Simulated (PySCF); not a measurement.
Heavy-atom effects in `C[N+]#[C-]->[Pt]([C]#N)([C]#N)<-[C-]#[N+]C`, C6H6N4Pt

Geometry:
```csv
atom,x (Å),y (Å),z (Å)
Pt1,-0.011,0.000,0.003
C2,2.002,-0.006,-0.032
N3,3.165,-0.010,-0.053
C4,-0.003,1.957,0.003
N5,0.008,3.117,0.001
C6,0.023,4.522,-0.004
H7,-0.087,4.895,1.024
H8,-0.810,4.899,-0.615
H9,0.975,4.881,-0.420
C10,-2.025,0.006,0.039
N11,-3.188,0.010,0.061
C12,-0.015,-1.957,0.004
N13,-0.015,-3.117,0.007
C14,-0.012,-4.523,0.011
H15,-0.083,-4.894,-1.021
H16,-0.872,-4.892,0.587
H17,0.919,-4.889,0.465
```

Calculated values (PySCF integrals, density fitting): GIAO shieldings, PBE0/pcSseg-1 (x2c-TZVPall-2c with s functions decontracted on Pt), isolated molecule, finite nuclei, structure from PBE0-D3(BJ)/def2-SVP.

Equivalent atoms are averaged.

Isotropic shieldings, spin-free X2C:
| atoms | σ (ppm) |
| --- | --- |
| Pt1 | 3627 |
| N3/N11 | -88.4 |
| N5/N13 | 89.3 |
| C2/C10 | 52.2 |
| C4/C12 | 32.8 |
| C6/C14 | 156.8 |
| H7/H8/H9/H15/H16/H17 | 27.83 |

**Question.** What does spin–orbit coupling add to each value?

**Answer.** 
```
               atoms  place against the nearest atom past Zn  spin change  σ, full (ppm)
                 Pt1                                  itself        +4444           8071
              N3/N11                            2 bonds away         -0.1          -88.5
              N5/N13                            2 bonds away         -0.9           88.4
              C2/C10                                  bonded        +18.8           71.0
              C4/C12                                  bonded        +17.3           50.1
              C6/C14                            3 bonds away         +0.4          157.2
H7/H8/H9/H15/H16/H17                            4 bonds away        -0.01          27.81
```

Spin change: spin–orbit X2C less spin-free X2C; at a heavy nucleus it also holds the spin-dependent field terms, which shield all compounds of the element alike (a few ppm at F already). Among H and C the largest spin change is at C2/C10 (bonded): shielded by 18.8 ppm, so its chemical shift falls against a spin-free estimate.

**Question.** How much does spin–orbit coupling lower the total energy, and what happens to the HOMO–LUMO gap?

**Answer.** With screened-nuclear spin–orbit coupling the energy falls by 468.2 eV, nearly all of it in the cores of the heavy atoms; the gap goes from 5.48 to 5.33 eV.

Time and hardware: of two timed runs behind this (inputs of 17 atoms), the shorter took 4.9 min of wall time and the longer 21 min, on one thread of Arm Neoverse V1. The hosts were shared, so the times are rough.
